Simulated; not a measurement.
Cf I, 98 electrons, occupied as [Rn] 5f10 7s2.

All-electron calculation, scalar-relativistic Kohn-Sham, PBE, spin-unpolarised, spherical densities, finite nucleus; Fermi nuclear charge, rms radius 5.84 fm (estimated from 0.836 A^(1/3) + 0.57 fm); hard spherical wall at 2.5 bohr. Program: a radial shooting solver on a logarithmic mesh with Libxc functionals.

Energy parts (eV):
total: -895359.95
kinetic: 1083607.25
electron-nucleus: -2298855.78
Hartree: 334381.14
exchange-correlation: -14492.57

Orbitals (lengths in bohr, moments of r in powers of bohr; r(90%) holds 90 % of the orbital's charge):
orbital  occ.  eigenvalue (eV)  r(90%)
1s          2        -135440.3  0.0231
2s          2        -25922.89  0.0815
2p          6        -21023.15  0.0809
3s          2        -6643.126   0.198
3p          6        -5302.526   0.210
3d         10        -4248.531   0.198
4s          2        -1721.368   0.413
4p          6        -1284.610   0.453
4d         10        -883.3946   0.479
4f         14        -472.3758   0.486
5s          2        -360.4432   0.833
5p          6        -222.0771   0.953
5d         10         -87.6109    1.14
5f         10          32.2467    1.69
6s          2         -23.2821    1.78
6p          6          10.8921    1.94
6d          0          50.8801    2.05
6f          0         105.9351    2.12
7s          2          86.7049    2.15
7p          0         124.7308    2.17

The highest occupied level is 7s at 86.705 eV. The configuration is held as typed, so some empty levels lie below it. The pressure on the wall is 6610 GPa. The density falls to 0.001 e/bohr^3 at r = 2.45 bohr. Summed over all electrons, <r^2> = 51.31 bohr^2, which gives a Langevin (diamagnetic) susceptibility term of -40.6 x 10^-6 cm^3/mol.

The run behind this took 0.21 s of wall time on one thread (processor not recorded).
